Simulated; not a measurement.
Am IV, configuration [Rn] 5f6.

All-electron calculation, Dirac Kohn-Sham, PBE, spin-unpolarised, spherical densities, point nucleus; open shells are shared between the two j in proportion to 2j + 1; speed of light set to 13703.6 atomic units (100 times the physical value, a model run). Program: a radial shooting solver on a logarithmic mesh with Libxc functionals.

Energy parts (eV):
| part | energy |
|---|---|
| total | -753718.75 |
| kinetic | 753584.50 |
| electron-nucleus | -1785735.29 |
| Hartree | 290895.05 |
| exchange-correlation | -12463.01 |

Orbitals (lengths in bohr, moments of r in powers of bohr; r(90%) holds 90 % of the orbital's charge):
orbital     occ.  eigenvalue (eV)       <r^4>  r(90%)   <1/r>      <r>
1s1/2          2        -107410.3   2.880e-07  0.0283   94.44  0.01591
2s1/2          2        -18771.16  0.00004482   0.102   22.43  0.06652
2p1/2          2        -18182.07  0.00002773  0.0903   22.47  0.05607
2p3/2          4        -18181.76  0.00002773  0.0903   22.47  0.05607
3s1/2          2        -4798.031    0.001427   0.240   8.855   0.1652
3p1/2          2        -4507.909    0.001234   0.233   8.822   0.1565
3p3/2          4        -4507.838    0.001234   0.233   8.822   0.1565
3d3/2          4        -3965.851   0.0007821   0.208   8.777   0.1354
3d5/2          6        -3965.831   0.0007821   0.208   8.777   0.1354
4s1/2          2        -1248.392     0.02696   0.498   4.036   0.3505
4p1/2          2        -1112.935     0.02754   0.502   3.961   0.3493
4p3/2          4        -1112.916     0.02754   0.502   3.961   0.3493
4d3/2          4        -859.9709     0.02814   0.507   3.816   0.3443
4d5/2          6        -859.9661     0.02814   0.507   3.816   0.3443
4f5/2          6        -508.3194     0.02743   0.505   3.591   0.3286
4f7/2          8        -508.3180     0.02743   0.505   3.591   0.3286
5s1/2          2        -291.8909      0.4588    1.01   1.893   0.7169
5p1/2          2        -238.3500      0.5500    1.06   1.805   0.7452
5p3/2          4        -238.3454      0.5500    1.06   1.805   0.7452
5d3/2          4        -144.1861      0.8764    1.19   1.607   0.8217
5d5/2          6        -144.1851      0.8764    1.19   1.607   0.8217
5f5/2    2.57143         -36.3406       4.642    1.79   1.147    1.143
5f7/2    3.42857         -36.3405       4.642    1.79   1.147    1.143
6s1/2          2         -61.1860       11.24    2.25  0.8105    1.589
6p1/2          2         -46.0000       17.72    2.53  0.7236    1.766
6p3/2          4         -45.9993       17.72    2.53  0.7236    1.766

The highest occupied level is 5f7/2 at -36.340 eV. The density falls to 0.001 e/bohr^3 at r = 3.53 bohr.

The calculation behind this took 0.21 s on one thread (processor not recorded).
